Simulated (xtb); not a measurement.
trifluoroacetic acid (C$_{2}$HF$_{3}$O$_{2}$), singlet, at a GFN2-xTB geometry, atoms displaced at random by about 0.06 Å a coordinate; GFN2-xTB in xtb.

A correct input:

xtb was given this input:
```
$ xtb mol.xyz --gfn 2 --chrg 0 --uhf 0 --ohess --json

# file mol.xyz
8

O      1.70264646    -0.92646294     0.33080134
C      1.00337548     0.21969160     0.02974446
O      1.56118000     1.38045172    -0.30245906
C     -0.52153023     0.01540845    -0.04891515
F     -1.12075805    -0.45062830     1.14748957
F     -1.23589196     1.08729452    -0.47219421
F     -0.91837504    -1.01198375    -0.97774105
H      2.57172537    -0.75443017     0.33059767
```

It converges to -27.11497 Eh.

Edit:
```diff
-$ xtb mol.xyz --gfn 2 --chrg 0 --uhf 0 --ohess --json
+$ xtb mol.xyz --gfn 2 --chrg 0 --uhf 0 --ohess --optimise --json
```

Question: Predict the outcome of the edited job.

Answer: An option is misspelt. The program ignores the option; the run is otherwise unchanged.

Edit:
```diff
-$ xtb mol.xyz --gfn 2 --chrg 0 --uhf 0 --ohess --json
+$ xtb mol.xyz --gfn 3 --chrg 0 --uhf 0 --ohess --json
```

Question: Predict the outcome of the edited job.

Answer: --gfn 3 names no method. The program accepts it and gives the same energy as the correct input, -27.11497 Eh, so here the slip does no harm.

Edit:
```diff
-$ xtb mol.xyz --gfn 2 --chrg 0 --uhf 0 --ohess --json
+$ xtb mol.xyz --gfn 2 --chrg 0 --uhf 0 --hess --json
```

Question: What happens when this is run?

Answer: --hess was run on a geometry that wasn't optimised. The run ends without an error, but with the wrong result: -27.06730 Eh against -27.11497 Eh for the correct input (29.92 kcal/mol). Signs: gap 3.55 eV in place of 4.79 eV; gradient norm 0.269 Eh/bohr in place of 0.001 Eh/bohr.
